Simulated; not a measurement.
The numbers below are computed, except where a source is named.
No7+, 95 electrons, occupied as [Rn] 5f9 (the NIST ground configuration).

Level of theory: scalar-relativistic Kohn-Sham, PBE, spin-polarised, spherical densities, finite nucleus; open shells are filled with parallel spins first (spin-orbit coupling, left out, can overturn this in heavy ions); Fermi nuclear charge, rms radius 5.9 fm (estimated from 0.836 A^(1/3) + 0.57 fm) (a radial shooting solver on a logarithmic mesh with Libxc functionals).

Energy parts (eV):
total: -994011.70
kinetic: 1228482.87
electron-nucleus: -2560817.94
Hartree: 353753.27
exchange-correlation: -15429.91

Orbitals (lengths in bohr, moments of r in powers of bohr; r(max) is where P^2 peaks; r(90%) holds 90 % of the orbital's charge):
[
 {"orbital": "1s up", "occ.": "1", "eigenvalue (eV)": "-150052.7", "r(90%)": "0.0218", "<r>": "0.01161", "<r^4>": "1.106e-07", "r(max)": "0.006633"},
 {"orbital": "1s down", "occ.": "1", "eigenvalue (eV)": "-150052.7", "r(90%)": "0.0218", "<r>": "0.01161", "<r^4>": "1.106e-07", "r(max)": "0.006633"},
 {"orbital": "2s up", "occ.": "1", "eigenvalue (eV)": "-29328.87", "r(90%)": "0.0765", "<r>": "0.04870", "<r^4>": "0.00001432", "r(max)": "0.04084"},
 {"orbital": "2s down", "occ.": "1", "eigenvalue (eV)": "-29328.83", "r(90%)": "0.0765", "<r>": "0.04870", "<r^4>": "0.00001432", "r(max)": "0.04084"},
 {"orbital": "2p up", "occ.": "3", "eigenvalue (eV)": "-23372.37", "r(90%)": "0.0770", "<r>": "0.04692", "<r^4>": "0.00001473", "r(max)": "0.03613"},
 {"orbital": "2p down", "occ.": "3", "eigenvalue (eV)": "-23372.34", "r(90%)": "0.0770", "<r>": "0.04692", "<r^4>": "0.00001473", "r(max)": "0.03613"},
 {"orbital": "3s up", "occ.": "1", "eigenvalue (eV)": "-7725.559", "r(90%)": "0.186", "<r>": "0.1261", "<r^4>": "0.0005038", "r(max)": "0.1166"},
 {"orbital": "3s down", "occ.": "1", "eigenvalue (eV)": "-7724.607", "r(90%)": "0.186", "<r>": "0.1261", "<r^4>": "0.0005037", "r(max)": "0.1166"},
 {"orbital": "3p up", "occ.": "3", "eigenvalue (eV)": "-6109.655", "r(90%)": "0.199", "<r>": "0.1329", "<r^4>": "0.0006588", "r(max)": "0.1221"},
 {"orbital": "3p down", "occ.": "3", "eigenvalue (eV)": "-6108.628", "r(90%)": "0.199", "<r>": "0.1329", "<r^4>": "0.0006587", "r(max)": "0.1221"},
 {"orbital": "3d up", "occ.": "5", "eigenvalue (eV)": "-4925.889", "r(90%)": "0.188", "<r>": "0.1216", "<r^4>": "0.0005178", "r(max)": "0.1004"},
 {"orbital": "3d down", "occ.": "5", "eigenvalue (eV)": "-4925.072", "r(90%)": "0.188", "<r>": "0.1216", "<r^4>": "0.0005177", "r(max)": "0.1004"},
 {"orbital": "4s up", "occ.": "1", "eigenvalue (eV)": "-2163.695", "r(90%)": "0.386", "<r>": "0.2702", "<r^4>": "0.009673", "r(max)": "0.2584"},
 {"orbital": "4s down", "occ.": "1", "eigenvalue (eV)": "-2163.100", "r(90%)": "0.386", "<r>": "0.2702", "<r^4>": "0.009673", "r(max)": "0.2584"},
 {"orbital": "4p up", "occ.": "3", "eigenvalue (eV)": "-1638.025", "r(90%)": "0.426", "<r>": "0.2959", "<r^4>": "0.01430", "r(max)": "0.2815"},
 {"orbital": "4p down", "occ.": "3", "eigenvalue (eV)": "-1637.538", "r(90%)": "0.426", "<r>": "0.2959", "<r^4>": "0.01429", "r(max)": "0.2815"},
 {"orbital": "4d up", "occ.": "5", "eigenvalue (eV)": "-1186.866", "r(90%)": "0.450", "<r>": "0.3056", "<r^4>": "0.01749", "r(max)": "0.2839"},
 {"orbital": "4d down", "occ.": "5", "eigenvalue (eV)": "-1186.311", "r(90%)": "0.450", "<r>": "0.3055", "<r^4>": "0.01747", "r(max)": "0.2839"},
 {"orbital": "4f up", "occ.": "7", "eigenvalue (eV)": "-736.9233", "r(90%)": "0.451", "<r>": "0.2943", "<r^4>": "0.01732", "r(max)": "0.2419"},
 {"orbital": "4f down", "occ.": "7", "eigenvalue (eV)": "-736.0220", "r(90%)": "0.450", "<r>": "0.2943", "<r^4>": "0.01727", "r(max)": "0.2420"},
 {"orbital": "5s up", "occ.": "1", "eigenvalue (eV)": "-589.0652", "r(90%)": "0.766", "<r>": "0.5447", "<r^4>": "0.1527", "r(max)": "0.5235"},
 {"orbital": "5s down", "occ.": "1", "eigenvalue (eV)": "-586.3027", "r(90%)": "0.765", "<r>": "0.5438", "<r^4>": "0.1518", "r(max)": "0.5229"},
 {"orbital": "5p up", "occ.": "3", "eigenvalue (eV)": "-418.8784", "r(90%)": "0.876", "<r>": "0.6182", "<r^4>": "0.2591", "r(max)": "0.5877"},
 {"orbital": "5p down", "occ.": "3", "eigenvalue (eV)": "-415.4277", "r(90%)": "0.874", "<r>": "0.6171", "<r^4>": "0.2577", "r(max)": "0.5868"},
 {"orbital": "5d up", "occ.": "5", "eigenvalue (eV)": "-261.4642", "r(90%)": "1.02", "<r>": "0.7053", "<r^4>": "0.4672", "r(max)": "0.6515"},
 {"orbital": "5d down", "occ.": "5", "eigenvalue (eV)": "-257.6247", "r(90%)": "1.02", "<r>": "0.7047", "<r^4>": "0.4676", "r(max)": "0.6502"},
 {"orbital": "5f up", "occ.": "7", "eigenvalue (eV)": "-114.6209", "r(90%)": "1.36", "<r>": "0.8975", "<r^4>": "1.479", "r(max)": "0.7577"},
 {"orbital": "5f down", "occ.": "2", "eigenvalue (eV)": "-110.9149", "r(90%)": "1.38", "<r>": "0.9043", "<r^4>": "1.551", "r(max)": "0.7570"},
 {"orbital": "6s up", "occ.": "1", "eigenvalue (eV)": "-166.4629", "r(90%)": "1.58", "<r>": "1.128", "<r^4>": "2.778", "r(max)": "1.062"},
 {"orbital": "6s down", "occ.": "1", "eigenvalue (eV)": "-163.5541", "r(90%)": "1.59", "<r>": "1.136", "<r^4>": "2.855", "r(max)": "1.066"},
 {"orbital": "6p up", "occ.": "3", "eigenvalue (eV)": "-120.2489", "r(90%)": "1.90", "<r>": "1.348", "<r^4>": "5.729", "r(max)": "1.254"},
 {"orbital": "6p down", "occ.": "3", "eigenvalue (eV)": "-118.2301", "r(90%)": "1.92", "<r>": "1.360", "<r^4>": "5.938", "r(max)": "1.262"}
]

The highest occupied level is 5f down at -110.91 eV. For comparison, the ionisation energy in NIST's Atomic Spectra Database is 119 eV (theoretical). In exact Kohn-Sham theory the highest level is minus the ionisation energy, but local and semilocal functionals leave it too shallow, through self-interaction and a potential that decays too fast; potentials with the right tail come closer.

Cost: the run behind this took 0.35 s of wall time on one thread (processor not recorded).
